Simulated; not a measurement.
Po XLVIII, 37 electrons, occupied as [Kr] 4d1.

Method: scalar-relativistic Kohn-Sham, PBE, spin-polarised, spherical densities, finite nucleus; open shells are filled with parallel spins first (spin-orbit coupling, left out, can overturn this in heavy ions); Fermi nuclear charge, rms radius 5.5628 fm; computed with a radial shooting solver on a logarithmic mesh with Libxc functionals.

Energy parts (hartree):
| part | energy |
|---|---|
| total | -20647.3169 |
| kinetic | 23693.3830 |
| electron-nucleus | -48199.4272 |
| Hartree | 4166.0576 |
| exchange-correlation | -307.3303 |

Orbitals (lengths in bohr, moments of r in powers of bohr; r(max) is where P^2 peaks):
| orbital | occ. | eigenvalue (hartree) | r(max) | <r> | <r^2> |
|---|---|---|---|---|---|
| 1s up | 1 | -3512.582 | 0.009481 | 0.01554 | 0.0003357 |
| 1s down | 1 | -3512.582 | 0.009481 | 0.01554 | 0.0003357 |
| 2s up | 1 | -705.3979 | 0.05524 | 0.06534 | 0.005067 |
| 2s down | 1 | -705.3456 | 0.05524 | 0.06534 | 0.005066 |
| 2p up | 3 | -614.8017 | 0.04621 | 0.05962 | 0.004349 |
| 2p down | 3 | -614.7582 | 0.04621 | 0.05962 | 0.004349 |
| 3s up | 1 | -234.0797 | 0.1549 | 0.1667 | 0.03177 |
| 3s down | 1 | -234.0527 | 0.1549 | 0.1667 | 0.03176 |
| 3p up | 3 | -208.1239 | 0.1552 | 0.1683 | 0.03282 |
| 3p down | 3 | -208.0936 | 0.1552 | 0.1683 | 0.03281 |
| 3d up | 5 | -183.1951 | 0.1261 | 0.1520 | 0.02690 |
| 3d down | 5 | -183.1504 | 0.1262 | 0.1520 | 0.02689 |
| 4s up | 1 | -108.8267 | 0.3302 | 0.3356 | 0.1266 |
| 4s down | 1 | -108.6803 | 0.3302 | 0.3356 | 0.1267 |
| 4p up | 3 | -99.21828 | 0.3427 | 0.3478 | 0.1369 |
| 4p down | 3 | -99.07430 | 0.3427 | 0.3479 | 0.1369 |
| 4d up | 1 | -89.35150 | 0.3361 | 0.3448 | 0.1359 |
| 4d down | 0 | -89.20804 | 0.3360 | 0.3449 | 0.1360 |

The highest occupied level is 4d up at -2431.4 eV. Spin moment in Bohr magnetons: 1. The spin density at the nucleus is -21.54 e/bohr^3 (1s -1.83, 2s -18.17, 3s -3.87, 4s 2.32).

Cost: the calculation behind this took 0.19 s of wall time on one thread (processor not recorded).
